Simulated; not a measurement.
Final energies of [SiCl2]+ in kcal/mol relative to the state "doublet", each level at its own relaxed geometry (unnamed code in def2-TZVP; the program runs unrestricted). An optimiser finds the nearest stationary point, so a lower structure may exist.

The multiplicity alone is fixed; the levels may sit in different spatial states of the open shells.

The structure taken as zero, at PBE0/def2-TZVP:

```xyz
3

Si    -0.0128     0.0080     0.6301
Cl     1.1463     1.2846    -0.3083
Cl    -1.1335    -1.2926    -0.3218
```
Charge +1, spin multiplicity 2.

| state | ends at PBE0 as | PBE | r2SCAN | B3LYP (VWN5) | PBE0 |
|---|---|---|---|---|---|
| quartet | bonds of the start, bent, 83° (C2v) | 93.8 | 93.9 | 98.2 | ___ |
| doublet | bonds of the start, bent, 122° (C2v) | 0.0 | 0.0 | 0.0 | 0.0 |

### Question
Estimate the withheld PBE0 energies.

### Answer

- quartet, PBE0: 97.0
